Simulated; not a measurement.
Species: At III. Configuration: [Hg] 6p3 (the NIST ground configuration).

All-electron calculation, scalar-relativistic Kohn-Sham, PBE, spin-polarised, spherical densities, point nucleus; open shells are filled with parallel spins first (spin-orbit coupling, left out, can overturn this in heavy ions). Program: a radial shooting solver on a logarithmic mesh with Libxc functionals.

Energy parts (eV):
part                       energy
total                  -622240.56
kinetic                 711395.31
electron-nucleus      -1558112.05
Hartree                 235649.45
exchange-correlation    -11173.26

Orbitals (lengths in bohr, moments of r in powers of bohr; <r^-3> diverges for s and p1/2; r(max) is where P^2 peaks; r(90%) holds 90 % of the orbital's charge):
| orbital | occ. | eigenvalue (eV) | r(max) | r(90%) | <r^-3> |
|---|---|---|---|---|---|
| 1s up | 1 | -95964.10 | 0.009291 | 0.0281 | - |
| 1s down | 1 | -95964.03 | 0.009291 | 0.0281 | - |
| 2s up | 1 | -17412.66 | 0.05429 | 0.100 | - |
| 2s down | 1 | -17412.64 | 0.05429 | 0.100 | - |
| 2p up | 3 | -14806.63 | 0.04556 | 0.0961 | 34190 |
| 2p down | 3 | -14806.58 | 0.04556 | 0.0961 | 34190 |
| 3s up | 1 | -4262.935 | 0.1532 | 0.243 | - |
| 3s down | 1 | -4262.896 | 0.1532 | 0.243 | - |
| 3p up | 3 | -3523.879 | 0.1542 | 0.252 | 8043 |
| 3p down | 3 | -3523.835 | 0.1542 | 0.252 | 8043 |
| 3d up | 5 | -2806.099 | 0.1257 | 0.237 | 952.5 |
| 3d down | 5 | -2806.058 | 0.1257 | 0.237 | 952.5 |
| 4s up | 1 | -1018.677 | 0.3433 | 0.520 | - |
| 4s down | 1 | -1018.611 | 0.3433 | 0.520 | - |
| 4p up | 3 | -776.7369 | 0.3636 | 0.562 | 2019 |
| 4p down | 3 | -776.6666 | 0.3636 | 0.562 | 2019 |
| 4d up | 5 | -507.8083 | 0.3684 | 0.603 | 213.6 |
| 4d down | 5 | -507.7290 | 0.3684 | 0.603 | 213.6 |
| 4f up | 7 | -213.6126 | 0.3275 | 0.657 | 44.99 |
| 4f down | 7 | -213.5237 | 0.3275 | 0.657 | 45.00 |
| 5s up | 1 | -205.6284 | 0.7358 | 1.12 | - |
| 5s down | 1 | -205.4359 | 0.7359 | 1.12 | - |
| 5p up | 3 | -135.9113 | 0.8195 | 1.28 | 409.4 |
| 5p down | 3 | -135.7169 | 0.8198 | 1.28 | 409.6 |
| 5d up | 5 | -58.7188 | 0.9648 | 1.67 | 30.87 |
| 5d down | 5 | -58.2665 | 0.9637 | 1.65 | 31.29 |
| 6s up | 1 | -38.0636 | 1.702 | 2.70 | - |
| 6s down | 1 | -35.9841 | 1.679 | 2.69 | - |
| 6p up | 3 | -24.0136 | 2.077 | 3.38 | 51.33 |
| 6p down | 0 | -21.6464 | 2.062 | 3.43 | 51.75 |

The highest occupied level is 6p up at -24.014 eV. Spin moment in Bohr magnetons: 3. Summed over all electrons, <r^2> = 54.21 bohr^2, which gives a Langevin (diamagnetic) susceptibility term of -42.9 x 10^-6 cm^3/mol. The density falls to 0.001 e/bohr^3 at r = 4.01 bohr.

Time and hardware: the calculation behind this took 0.44 s of wall time on one thread (processor not recorded).
